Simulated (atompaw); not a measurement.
# Plane-wave convergence, PAW (atompaw) potential for selenium (Se)

```json
{
  "Element": "selenium",
  "Generator": "atompaw 4.2.0.5",
  "Type": "PAW",
  "Functional": "LDA (PW92)",
  "Relativity": "scalar-relativistic",
  "Frozen core": "[Ar] 3d10",
  "Valence charge": "6",
  "Reference configuration": "4s2 4p3 (charge +1)",
  "Partial waves": "4s (bound): rc 1.55 bohr; 4s channel at 0.75 Ry: rc 1.55 bohr; 4p (bound): rc 2.10 bohr; 4p channel at 0.15 Ry: rc 2.10 bohr; 4d channel at 0.05 Ry: rc 2.05 bohr; 4d channel at 1.55 Ry: rc 2.05 bohr",
  "Local potential": "bessel scheme, radius 1.95 bohr",
  "Core correction": "smooth core density matched at 1.60 bohr",
  "Augmentation charge": "sinc compensation charge, radius 2.00 bohr; PAW radius 2.10 bohr; waves and projectors: custom polynom2 7 10 vanderbiltortho"
}
```

The pseudo-atom Hamiltonian at the reference potential is diagonalised in spherical Bessel functions j_l(qr) that vanish at 20 bohr, with q² up to the cutoff. All-electron valence levels (Ry): 4s -1.9903, 4p -1.1454.

How do the lowest levels (Ry) of each channel move with the cutoff, and are there ghosts?

```json
{"cutoff (Ry)": "8", "s #1": "-1.9491", "s #2": "-0.3818", "p #1": "-1.1352", "p #2": "-0.2320", "d #1": "-0.2549", "f #1": "-0.0491", "f #2": "0.0490", "Σ f·Δε (mRy)": "113.1"}
{"cutoff (Ry)": "10", "s #1": "-1.9618", "s #2": "-0.3836", "p #1": "-1.1424", "p #2": "-0.2334", "d #1": "-0.2561", "f #1": "-0.0491", "f #2": "0.0489", "Σ f·Δε (mRy)": "66.0"}
{"cutoff (Ry)": "15", "s #1": "-1.9826", "s #2": "-0.3867", "p #1": "-1.1454", "p #2": "-0.2340", "d #1": "-0.2567", "f #1": "-0.0491", "f #2": "0.0489", "Σ f·Δε (mRy)": "15.5"}
{"cutoff (Ry)": "18", "s #1": "-1.9888", "s #2": "-0.3876", "p #1": "-1.1454", "p #2": "-0.2340", "d #1": "-0.2567", "f #1": "-0.0491", "f #2": "0.0489", "Σ f·Δε (mRy)": "3.1"}
{"cutoff (Ry)": "25", "s #1": "-1.9902", "s #2": "-0.3879", "p #1": "-1.1454", "p #2": "-0.2340", "d #1": "-0.2567", "f #1": "-0.0491", "f #2": "0.0489", "Σ f·Δε (mRy)": "0.2"}
{"cutoff (Ry)": "30", "s #1": "-1.9903", "s #2": "-0.3879", "p #1": "-1.1454", "p #2": "-0.2340", "d #1": "-0.2567", "f #1": "-0.0491", "f #2": "0.0489", "Σ f·Δε (mRy)": "0.1"}
{"cutoff (Ry)": "400", "s #1": "-1.9903", "s #2": "-0.3879", "p #1": "-1.1454", "p #2": "-0.2340", "d #1": "-0.2567", "f #1": "-0.0491", "f #2": "0.0489", "Σ f·Δε (mRy)": "0.0"}
```

Result: no extra level below or beside the all-electron valence levels (s, p, d, f tested); 10 mRy is reached at 18 Ry and 1 mRy at 21 Ry.

Timing: the atompaw run behind this took 4 s on one thread (processor not recorded).
